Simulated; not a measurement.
The same substitution along the group B, Al, Ga, In.

Computed with an electronic-structure code on PBE0-D4/def2-TZVP structures; ΔE is electronic, products minus reactants. CCSD(T)/CBS is the MP2 limit (def2-TZVPP, def2-QZVPP) plus CCSD(T) − MP2 in def2-TZVPP, frozen cores. This one scheme is used for every species. DFT in def2-TZVPP. B3LYP here is the variant with VWN-RPA as its local correlation; programs differ in this. def2 core potentials past Kr. For Ga, Ge, In outer-core shells are correlated without core-valence functions, which leaves a few kJ/mol of doubt a bond. Scalar relativity is left out up to krypton. One conformer a species, not always the lowest.

```json
{"reaction": "`BNC` + `C[O][GeH]([OH])[Cl]` → `C[O][GeH]([Cl])[O]C` + `BN`", "CCSD(T)/CBS(def2) (kJ/mol)": "24"}
{"reaction": "`C[NH][AlH2]` + `C[O][GeH]([OH])[Cl]` → `C[O][GeH]([Cl])[O]C` + `[NH2][AlH2]`", "CCSD(T)/CBS(def2) (kJ/mol)": "?"}
{"reaction": "`C[NH][GaH2]` + `C[O][GeH]([OH])[Cl]` → `C[O][GeH]([Cl])[O]C` + `[NH2][GaH2]`", "CCSD(T)/CBS(def2) (kJ/mol)": "14"}
{"reaction": "`C[NH][InH2]` + `C[O][GeH]([OH])[Cl]` → `C[O][GeH]([Cl])[O]C` + `[NH2][InH2]`", "CCSD(T)/CBS(def2) (kJ/mol)": "13"}
```

Fill in the missing values. (Estimate.)

The calculation gave: `C[NH][AlH2]` + `C[O][GeH]([OH])[Cl]` → `C[O][GeH]([Cl])[O]C` + `[NH2][AlH2]`: +10.9 kJ/mol.

Largest T1 diagnostic: 0.016, for `C[NH][InH2]`.

Wall-clock times of runs on species here (6 to 13 atoms): PBE0-D4/def2-TZVPP single point (10 runs), 0.45 to 6.5 s each on 2 to 4 threads, plus one NVIDIA H100 GPU for one of the runs; PBE0-D4/def2-TZVP vibrational analysis (9 runs), 9 s to 3.1 min each on 2 to 4 threads. They ran on various AMD EPYC, Arm Neoverse and Intel Xeon processors (where recorded). Some hosts and some GPUs were shared, so the times are rough. The program was a development build.
